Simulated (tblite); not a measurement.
Species: C7H14P (charge +1).
SMILES with atom numbers: `[CH2:1]=[CH:2][P@H+:3](/[CH:4]=[CH:5]\[CH3:6])[CH2:7][CH3:8]` (hydrogens: H9, H10 on C1; H11 on C2; H12 on P3; H13 on C4; H14 on C5; H15, H16, H17 on C6; H18, H19 on C7; H20, H21, H22 on C8)
Bond orders are those of one Lewis drawing.

Computed with GFN2-xTB (tblite), gas phase: L-BFGS steps from a force-field or distance-geometry start until the largest atomic force falls under 0.01 eV/Å.

Step 27: E = -657.6892 eV
```
atom  x, y, z in Å  |  force x, y, z in eV/Å
C1     -1.6144    2.9661    0.0805   -0.007  -0.014   0.016
C2     -1.5884    1.7819   -0.5142    0.004  -0.007  -0.006
P3     -0.5591    0.4131    0.0209    0.036  -0.008  -0.002
C4      0.9083    0.3811   -1.0001    0.022  -0.001   0.013
C5      2.1467    0.0554   -0.6260   -0.001   0.001   0.002
C6      2.6042   -0.3642    0.7159    0.003   0.004  -0.025
C7     -1.5078   -1.1349   -0.1394   -0.014   0.026   0.005
C8     -0.7351   -2.3458    0.3737   -0.005   0.014   0.012
H9     -2.2411    3.7622   -0.2857   -0.007   0.012  -0.022
H10    -1.0237    3.1941    0.9522    0.021  -0.027   0.045
H11    -2.1847    1.5738   -1.3947   -0.018  -0.006  -0.027
H12    -0.2447    0.6129    1.3480    0.000   0.008  -0.005
H13     0.6931    0.6808   -2.0212    0.025  -0.023   0.017
H14     2.9252    0.0971   -1.3797   -0.021   0.007   0.019
H15     3.0898   -1.3377    0.6439   -0.028  -0.006   0.010
H16     1.7978   -0.4197    1.4464    0.007   0.005  -0.056
H17     3.3688    0.3284    1.0698   -0.029   0.004   0.004
H18    -2.4485   -1.0104    0.4048   -0.019   0.000   0.012
H19    -1.7464   -1.2464   -1.2031    0.013  -0.009  -0.012
H20     0.2173   -2.4572   -0.1408   -0.010   0.016  -0.017
H21    -0.5482   -2.2642    1.4418    0.021   0.006   0.024
H22    -1.3195   -3.2469    0.2060    0.009  -0.001  -0.005
```

Step 28: E = -657.6897 eV
```
atom  x, y, z in Å  |  force x, y, z in eV/Å
C1     -1.6148    2.9649    0.0807   -0.006  -0.022   0.020
C2     -1.5882    1.7820   -0.5168    0.002   0.000  -0.004
P3     -0.5586    0.4129    0.0178    0.014  -0.006   0.012
C4      0.9094    0.3802   -1.0012    0.010   0.000   0.009
C5      2.1474    0.0556   -0.6256   -0.002   0.003  -0.011
C6      2.6029   -0.3645    0.7155    0.009   0.004  -0.009
C7     -1.5093   -1.1343   -0.1390   -0.020   0.025   0.007
C8     -0.7348   -2.3439    0.3739   -0.001   0.007   0.017
H9     -2.2417    3.7630   -0.2816    0.002  -0.001  -0.020
H10    -1.0233    3.1872    0.9534    0.018  -0.013   0.044
H11    -2.1847    1.5752   -1.3974   -0.017  -0.008  -0.032
H12    -0.2435    0.6129    1.3447   -0.002   0.010  -0.004
H13     0.6958    0.6796   -2.0220    0.021  -0.017  -0.003
H14     2.9271    0.0985   -1.3775   -0.016   0.007   0.008
H15     3.0881   -1.3372    0.6434   -0.013  -0.033   0.007
H16     1.7979   -0.4207    1.4462   -0.019   0.005  -0.043
H17     3.3669    0.3271    1.0703   -0.006   0.022   0.012
H18    -2.4493   -1.0101    0.4066   -0.013   0.006   0.014
H19    -1.7507   -1.2473   -1.2015    0.014  -0.010  -0.028
H20     0.2174   -2.4538   -0.1408   -0.004   0.015  -0.020
H21    -0.5478   -2.2610    1.4416    0.027   0.008   0.035
H22    -1.3165   -3.2469    0.2084    0.000   0.000  -0.012
```

Step 29: E = -657.6901 eV
```
atom  x, y, z in Å  |  force x, y, z in eV/Å
C1     -1.6152    2.9634    0.0814   -0.003  -0.024   0.021
C2     -1.5880    1.7818   -0.5191   -0.001   0.007  -0.004
P3     -0.5579    0.4127    0.0155   -0.014   0.001   0.017
C4      0.9104    0.3795   -1.0020   -0.004   0.001   0.002
C5      2.1478    0.0559   -0.6253    0.002   0.003  -0.016
C6      2.6020   -0.3647    0.7150    0.014  -0.001   0.009
C7     -1.5107   -1.1335   -0.1386   -0.018   0.011   0.007
C8     -0.7346   -2.3420    0.3744    0.003   0.002   0.019
H9     -2.2420    3.7634   -0.2788    0.016  -0.018  -0.010
H10    -1.0226    3.1810    0.9552    0.005  -0.005   0.030
H11    -2.1849    1.5760   -1.4000   -0.008  -0.006  -0.023
H12    -0.2424    0.6132    1.3421   -0.002   0.012  -0.001
H13     0.6982    0.6782   -2.0227    0.015  -0.009  -0.020
H14     2.9281    0.0999   -1.3757   -0.003   0.007  -0.008
H15     3.0862   -1.3374    0.6432    0.001  -0.047   0.004
H16     1.7975   -0.4214    1.4450   -0.042   0.005  -0.028
H17     3.3651    0.3266    1.0709    0.011   0.030   0.017
H18    -2.4502   -1.0096    0.4082   -0.005   0.012   0.012
H19    -1.7537   -1.2480   -1.2006    0.015  -0.008  -0.029
H20     0.2173   -2.4507   -0.1412   -0.003   0.015  -0.017
H21    -0.5470   -2.2581    1.4420    0.028   0.007   0.032
H22    -1.3140   -3.2469    0.2102   -0.005   0.005  -0.013
```

Step 30: E = -657.6905 eV
```
atom  x, y, z in Å  |  force x, y, z in eV/Å
C1     -1.6156    2.9615    0.0825    0.001  -0.021   0.019
C2     -1.5878    1.7815   -0.5215   -0.006   0.009  -0.004
P3     -0.5573    0.4125    0.0139   -0.038   0.007   0.012
C4      0.9112    0.3789   -1.0026   -0.015   0.000  -0.006
C5      2.1483    0.0561   -0.6252    0.006   0.001  -0.013
C6      2.6014   -0.3649    0.7145    0.015  -0.007   0.021
C7     -1.5123   -1.1323   -0.1382   -0.010  -0.009   0.005
C8     -0.7344   -2.3401    0.3753    0.006   0.000   0.016
H9     -2.2418    3.7634   -0.2764    0.029  -0.033   0.003
H10    -1.0218    3.1746    0.9575   -0.012   0.001   0.011
H11    -2.1850    1.5763   -1.4030    0.005  -0.001  -0.008
H12    -0.2411    0.6139    1.3399   -0.004   0.013   0.003
H13     0.7006    0.6765   -2.0235    0.007  -0.003  -0.031
H14     2.9290    0.1013   -1.3742    0.010   0.007  -0.025
H15     3.0842   -1.3383    0.6430    0.009  -0.043   0.004
H16     1.7962   -0.4219    1.4432   -0.055   0.004  -0.014
H17     3.3632    0.3266    1.0717    0.021   0.027   0.018
H18    -2.4514   -1.0089    0.4099    0.002   0.016   0.007
H19    -1.7559   -1.2485   -1.2002    0.015  -0.005  -0.016
H20     0.2171   -2.4473   -0.1420   -0.006   0.015  -0.010
H21    -0.5455   -2.2550    1.4429    0.025   0.005   0.018
H22    -1.3117   -3.2466    0.2116   -0.006   0.014  -0.009
```

**Question.** Estimate the geometry and energy of step 31. (The exact step hangs on the optimiser's Hessian estimate; all steps are aligned on step 30, rigid shifts and turns removed.)

**Answer.** E = -657.6910 eV, largest force 0.055 eV/Å
```
atom  x, y, z in Å  |  force x, y, z in eV/Å
C1     -1.6159    2.9590    0.0840    0.006  -0.013   0.015
C2     -1.5877    1.7811   -0.5242   -0.010   0.003  -0.002
P3     -0.5573    0.4125    0.0125   -0.045   0.008   0.000
C4      0.9118    0.3782   -1.0033   -0.018  -0.002  -0.014
C5      2.1488    0.0564   -0.6254    0.009  -0.003  -0.005
C6      2.6009   -0.3653    0.7143    0.009  -0.011   0.025
C7     -1.5142   -1.1312   -0.1376    0.001  -0.027   0.002
C8     -0.7340   -2.3379    0.3765    0.007   0.001   0.009
H9     -2.2410    3.7626   -0.2738    0.036  -0.039   0.015
H10    -1.0211    3.1674    0.9603   -0.028   0.006  -0.007
H11    -2.1850    1.5764   -1.4064    0.018   0.007   0.007
H12    -0.2396    0.6151    1.3378   -0.007   0.015   0.006
H13     0.7033    0.6746   -2.0248   -0.002   0.002  -0.033
H14     2.9301    0.1031   -1.3731    0.017   0.006  -0.036
H15     3.0820   -1.3400    0.6429    0.013  -0.023   0.007
H16     1.7937   -0.4222    1.4407   -0.052   0.004  -0.006
H17     3.3615    0.3272    1.0730    0.021   0.011   0.017
H18    -2.4527   -1.0079    0.4117    0.007   0.018   0.000
H19    -1.7578   -1.2489   -1.2001    0.014  -0.002   0.004
H20     0.2166   -2.4433   -0.1433   -0.008   0.015   0.000
H21    -0.5434   -2.2517    1.4443    0.020   0.002  -0.003
H22    -1.3093   -3.2460    0.2130   -0.006   0.022  -0.001
```

The energy changes by -0.0005 eV. The first-order estimate −F·Δx gives -0.0006 eV and the mean of the old and new forces, exact on a quadratic surface, -0.0005 eV. The step makes an angle of 71° with the force vector and moves no atom by more than 0.008 Å.
